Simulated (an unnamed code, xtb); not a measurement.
Isomers of C5H11BS in order of energy

8 gas-phase structures of C5H11BS, from a drawn sample of its isomers (lower ones may exist). Each was relaxed with GFN2-xTB; where two conformers were screened, the lower at r2SCAN-D4/def2-SVP is listed:

A. `C=C[C@H](C)BSC`, a singlet
B. `C=C(C)CBSC`, a singlet
C. `CB1CC[C@H](S)C1`, a singlet
D. a singlet given by its coordinates
E. `C=CSBCCC`, a singlet
F. `B[C@@H]1CCCCS1`, a singlet
G. `CB(C)[C@]1(C)CS1`, a singlet
H. `CSB(C)C1CC1`, a singlet

D (Å):

```yaml
atoms:
  - { symbol: C, position_ang: [-0.8763, 0.1915, 0.6422] }
  - { symbol: C, position_ang: [-0.5812, 0.9253, -0.6458] }
  - { symbol: C, position_ang: [0.4586, 0.2532, -1.5370] }
  - { symbol: C, position_ang: [1.8217, 0.2089, -0.8510] }
  - { symbol: C, position_ang: [1.8324, -0.7723, 0.3064] }
  - { symbol: B, position_ang: [-1.0001, -1.3440, 0.9247] }
  - { symbol: S, position_ang: [0.6036, -0.3611, 1.6058] }
  - { symbol: H, position_ang: [-0.6824, -2.1419, 0.1222] }
  - { symbol: H, position_ang: [-1.6836, -1.6772, 1.8210] }
  - { symbol: H, position_ang: [-1.4250, 0.8424, 1.3217] }
  - { symbol: H, position_ang: [-1.5287, 1.0036, -1.1883] }
  - { symbol: H, position_ang: [-0.2452, 1.9455, -0.4254] }
  - { symbol: H, position_ang: [0.5413, 0.8164, -2.4687] }
  - { symbol: H, position_ang: [0.1368, -0.7599, -1.7840] }
  - { symbol: H, position_ang: [2.0836, 1.2070, -0.4908] }
  - { symbol: H, position_ang: [2.5880, -0.1023, -1.5656] }
  - { symbol: H, position_ang: [1.6281, -1.7840, -0.0399] }
  - { symbol: H, position_ang: [2.7918, -0.7593, 0.8244] }
```

Close contacts (Å): C1–C2 1.51, C1–B6 1.57, C1–S7 1.85, C2–C3 1.53, C3–C4 1.53, C4–C5 1.52, C5–S7 1.84, B6–S7 2.00, C1–H10 1.09, C2–H11 1.09, C2–H12 1.10, C3–H13 1.09, C3–H14 1.09, C4–H15 1.09, C4–H16 1.09, C5–H17 1.09, C5–H18 1.09, B6–H8 1.18.

Problem. Estimate their order in r2SCAN-D4/def2-SVP energy at these geometries, lowest first.

Solution. Calculated order at r2SCAN-D4/def2-SVP: H (0.0), C (1.8), G (8.0), B (8.5), E (11.5), D (12.5), A (13.4), F (31.1) kcal/mol. Less than 1 kcal/mol parts G and B; E and D; D and A, so the order within those pairs means little.

Energies above the lowest of each column, in kcal/mol; the last columns are at PBE0-D3(BJ)/def2-SVP geometries and were run for some of them only (a dash: not run or not comparable):

```json
{"structure": "H", "GFN2-xTB": "15.2", "HF/STO-3G": "10.1", "r2SCAN-D4/def2-SVP": "0.0", "PBE0-D3(BJ)/def2-SVP": "0.0", "CCSD(T)/def2-SVP + ΔMP2/def2-TZVPP": "0.0"}
{"structure": "C", "GFN2-xTB": "12.1", "HF/STO-3G": "0.0", "r2SCAN-D4/def2-SVP": "1.8", "PBE0-D3(BJ)/def2-SVP": "0.1", "CCSD(T)/def2-SVP + ΔMP2/def2-TZVPP": "0.9"}
{"structure": "G", "GFN2-xTB": "22.6", "HF/STO-3G": "24.1", "r2SCAN-D4/def2-SVP": "8.0", "PBE0-D3(BJ)/def2-SVP": "6.7", "CCSD(T)/def2-SVP + ΔMP2/def2-TZVPP": "4.1"}
{"structure": "B", "GFN2-xTB": "14.4", "HF/STO-3G": "22.9", "r2SCAN-D4/def2-SVP": "8.5", "PBE0-D3(BJ)/def2-SVP": "8.7", "CCSD(T)/def2-SVP + ΔMP2/def2-TZVPP": "3.8"}
{"structure": "E", "GFN2-xTB": "17.8", "HF/STO-3G": "22.8", "r2SCAN-D4/def2-SVP": "11.5", "PBE0-D3(BJ)/def2-SVP": "12.1", "CCSD(T)/def2-SVP + ΔMP2/def2-TZVPP": "–"}
{"structure": "D", "GFN2-xTB": "0.0", "HF/STO-3G": "1.8", "r2SCAN-D4/def2-SVP": "12.5", "PBE0-D3(BJ)/def2-SVP": "–", "CCSD(T)/def2-SVP + ΔMP2/def2-TZVPP": "–"}
{"structure": "A", "GFN2-xTB": "18.7", "HF/STO-3G": "28.2", "r2SCAN-D4/def2-SVP": "13.4", "PBE0-D3(BJ)/def2-SVP": "–", "CCSD(T)/def2-SVP + ΔMP2/def2-TZVPP": "–"}
{"structure": "F", "GFN2-xTB": "13.4", "HF/STO-3G": "17.5", "r2SCAN-D4/def2-SVP": "31.1", "PBE0-D3(BJ)/def2-SVP": "–", "CCSD(T)/def2-SVP + ΔMP2/def2-TZVPP": "–"}
```

CCSD(T)/def2-SVP + ΔMP2/def2-TZVPP puts H lowest of those it was run on, with C within 1 kcal/mol; GFN2-xTB picks D. CCSD(T)/def2-SVP + ΔMP2/def2-TZVPP orders those it was run on as H (0.0), C (0.9), B (3.8), G (4.1) kcal/mol. Less than 1 kcal/mol parts H and C; B and G, so the order within those pairs means little. Some further structures that were screened fall inside this span and aren't listed. Flexible structures stand in one conformer each, not always the lowest. G keeps a small imaginary mode. Frequencies (GFN2-xTB) were run for B, C, G, H alone. The ΔMP2 step shifts differences by up to 3.5 kcal/mol, which makes them less sure. ΔMP2 is the change of the MP2 energy from the smaller to the larger basis.

Over these structures GFN2-xTB departs from r2SCAN-D4/def2-SVP by 9.3 kcal/mol on average once a common shift is removed. The r2SCAN-D4/def2-SVP energy: about 2.2 s on a shared host (unnamed code).

Hardware used for the timed runs behind this: 4 threads of Arm Neoverse V1. The machines were shared with other jobs. The unnamed code was a development build.
